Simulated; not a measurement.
Values are calculated unless marked as measured or tabulated.
Correlation energies from several functionals, in hartree. Species: Nd53+ [He] 2s2 2p3; Al+ [Ne] 3s2; Cu [Ar] 3d10 4s1; P3+ [Ne] 3s2. Code: a radial shooting solver on a logarithmic mesh with Libxc functionals. Model: non-relativistic Kohn-Sham, r2SCAN, spin-polarised, spherical densities, point nucleus; meta-GGA in the generalised Kohn-Sham scheme. Every spin shell is full or empty, so the densities are truly spherical. Functionals are evaluated on that one density, not self-consistently.

functional,Nd53+,Al+,Cu,P3+
PW92,-0.87739,-0.93086,-2.5449,-1.0004
PZ,-0.86230,-0.92845,-2.5400,-0.99840
Wigner,-0.30084,-0.61579,-1.5132,-0.62898
Chachiyo,-0.85395,-0.91355,-2.5048,-0.98325
PBE,-0.22904,-0.42370,-1.3434,-0.44215
P86,-0.55232,-0.48134,-1.5265,-0.50829
PW91,-0.30764,-0.46683,-1.4583,-0.49205
AM05,-0.78730,-0.83787,-2.3420,-0.90146
OP (B88),-0.29764,-0.46356,-1.3190,-0.49169
TPSS,-0.23509,-0.42829,-1.3460,-0.44687
SCAN,-0.24049,-0.42551,-1.3647,-0.44669
r2SCAN,-0.24306,-0.42889,-1.3718,-0.45061
Tao-Mo,-0.20317,-0.38359,-1.2797,-0.40254

Timing: 4 timed runs behind this took 0.08 to 0.21 s of wall time each, on one thread (processor not recorded).
